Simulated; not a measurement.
Molecular dynamics of Be

Input file:

```yaml
crystal:
  lattice:
    - [4.58, 0.0, 0.0]
    - [3.435, 5.949595, 0.0]
    - [0.0, 0.0, 14.58843]
  atoms:
    - { symbol: Be, position: [0.0, 0.0, 0.0685475] }
    - { symbol: Be, position: [0.5, 0.0, 0.0685475] }
    - { symbol: Be, position: [0.0, 0.33333333, 0.0685475] }
    - { symbol: Be, position: [0.5, 0.33333333, 0.0685475] }
    - { symbol: Be, position: [0.0, 0.66666667, 0.0685475] }
    - { symbol: Be, position: [0.5, 0.66666667, 0.0685475] }
    - { symbol: Be, position: [-0.16666702, 0.22222232, 0.19349462] }
    - { symbol: Be, position: [0.33333298, 0.22222232, 0.19349462] }
    - { symbol: Be, position: [-0.16666702, 0.55555566, 0.19349462] }
    - { symbol: Be, position: [0.33333298, 0.55555566, 0.19349462] }
    - { symbol: Be, position: [-0.16666702, 0.88888899, 0.19349462] }
    - { symbol: Be, position: [0.33333298, 0.88888899, 0.19349462] }
    - { symbol: Be, position: [-4.3e-07, 1.2e-07, 0.31844628] }
    - { symbol: Be, position: [0.49999957, 1.2e-07, 0.31844628] }
    - { symbol: Be, position: [-4.3e-07, 0.33333345, 0.31844628] }
    - { symbol: Be, position: [0.49999957, 0.33333345, 0.31844628] }
    - { symbol: Be, position: [-4.3e-07, 0.66666678, 0.31844628] }
    - { symbol: Be, position: [0.49999957, 0.66666678, 0.31844628] }
basis:
  ecutwfc: 420.0
kpoints:
  mp_grid: { grid: [3, 2, 1] }
hamiltonian:
  xc: pbe
scf:
  occupations: { method: fermi_dirac, width: 0.05 }
  lower_state_search: "off"
md:
  timestep: 1.5
  n_steps: 240
  ensemble: nve
  temperature: 1000.0
  initial_velocities: maxwell_boltzmann
  seed: 723116
  constraints: [{ sites: [0, 1, 2, 3, 4, 5] }]
```

Launched with:

```bash
$ dft run input.yaml --threads 1 --pin off --max-ram 3072MiB --backend cpu --events-out ev --progress --plain --runs-dir out
```

It starts from a partly relaxed structure (largest force component 0.07 eV/Å).

Output, in part (step lines):

```
md step     0: t =     0.00 fs  T =  1000.0 K  F+E_penalty+E_count = -1663.32767561 eV  E_kin = 1.551120 eV  conserved = -1661.77655562 eV  (10 SCF iters)
md step     1: t =     1.50 fs  T =   986.0 K  F+E_penalty+E_count = -1663.30616973 eV  E_kin = 1.529465 eV  conserved = -1661.77670425 eV  (11 SCF iters)
md step     2: t =     3.00 fs  T =   946.6 K  F+E_penalty+E_count = -1663.24507240 eV  E_kin = 1.468332 eV  conserved = -1661.77674051 eV  (11 SCF iters)
md step     3: t =     4.50 fs  T =   882.4 K  F+E_penalty+E_count = -1663.14532281 eV  E_kin = 1.368744 eV  conserved = -1661.77657837 eV  (11 SCF iters)
md step     4: t =     6.00 fs  T =   796.2 K  F+E_penalty+E_count = -1663.01113924 eV  E_kin = 1.234982 eV  conserved = -1661.77615739 eV  (10 SCF iters)
md step     5: t =     7.50 fs  T =   693.2 K  F+E_penalty+E_count = -1662.85071980 eV  E_kin = 1.075252 eV  conserved = -1661.77546821 eV  (6 SCF iters)
md step     6: t =     9.00 fs  T =   581.3 K  F+E_penalty+E_count = -1662.67624039 eV  E_kin = 0.901681 eV  conserved = -1661.77455985 eV  (4 SCF iters)
md step     7: t =    10.50 fs  T =   470.3 K  F+E_penalty+E_count = -1662.50301524 eV  E_kin = 0.729476 eV  conserved = -1661.77353917 eV  (4 SCF iters)
[... lines left out ...]
md step   239: t =   358.50 fs  T =   476.8 K  F+E_penalty+E_count = -1662.51295046 eV  E_kin = 0.739584 eV  conserved = -1661.77336663 eV  (3 SCF iters)
md step   240: t =   360.00 fs  T =   446.6 K  F+E_penalty+E_count = -1662.46572851 eV  E_kin = 0.692680 eV  conserved = -1661.77304849 eV  (8 SCF iters)
```

The steps, from the saved trajectory:

```tsv
time (fs)	T (K)	potential energy less start (eV)	conserved less start (meV/atom)
0.0	1000	0.000	0.00
12.0	371	0.980	0.22
24.0	483	0.803	0.05
36.0	506	0.769	0.14
48.0	579	0.656	0.12
60.0	696	0.473	0.09
72.0	408	0.922	0.18
84.0	511	0.760	0.09
96.0	538	0.718	0.11
108.0	640	0.560	0.07
120.0	450	0.855	0.14
132.0	442	0.868	0.16
144.0	764	0.366	0.03
156.0	419	0.904	0.18
168.0	547	0.705	0.08
180.0	506	0.768	0.12
192.0	500	0.779	0.14
204.0	716	0.441	0.04
216.0	437	0.877	0.17
228.0	525	0.738	0.10
240.0	567	0.674	0.12
252.0	562	0.681	0.12
264.0	497	0.782	0.12
276.0	441	0.870	0.13
288.0	512	0.759	0.10
300.0	443	0.867	0.16
312.0	587	0.643	0.10
324.0	558	0.687	0.07
336.0	367	0.985	0.20
348.0	720	0.435	0.00
360.0	447	0.862	0.19
```

The run went to its last step. The conserved energy stayed within 0.28 meV per atom of its start (net change 0.19 meV per atom), so the integration is sound. The temperature averaged 0.53 of the 1000 K drawn at the start: a run that starts near a minimum puts about half its kinetic energy into the potential. A run of 0.36 ps of so small a system gives no equilibrium averages. Limits of this set-up: coarse k mesh, thin slab, slab without dipole correction.

Mean squared displacements from the first frame to the last: Be 0.02 Å².

Last frame:

```xyz
18
Lattice="4.5800 0.0000 0.0000 3.4350 5.9496 0.0000 0.0000 0.0000 14.5884" Properties=species:S:1:pos:R:3
Be 0.000 0.000 1.000
Be 2.290 0.000 1.000
Be 1.145 1.983 1.000
Be 3.435 1.983 1.000
Be 2.290 3.966 1.000
Be 4.580 3.966 1.000
Be -0.153 1.347 2.702
Be 2.247 1.437 2.760
Be 1.085 3.384 2.741
Be 3.584 3.473 2.896
Be 2.175 5.357 2.813
Be 4.619 5.275 2.831
Be 0.183 -0.122 4.718
Be 2.409 0.064 4.782
Be 1.195 1.966 4.676
Be 3.265 1.896 4.606
Be 2.259 3.853 4.657
Be 4.567 3.884 4.576
```

Time of the run: 12 min on 1 thread of Arm Neoverse V1, with other jobs on the host, peak memory 0.47 GiB.
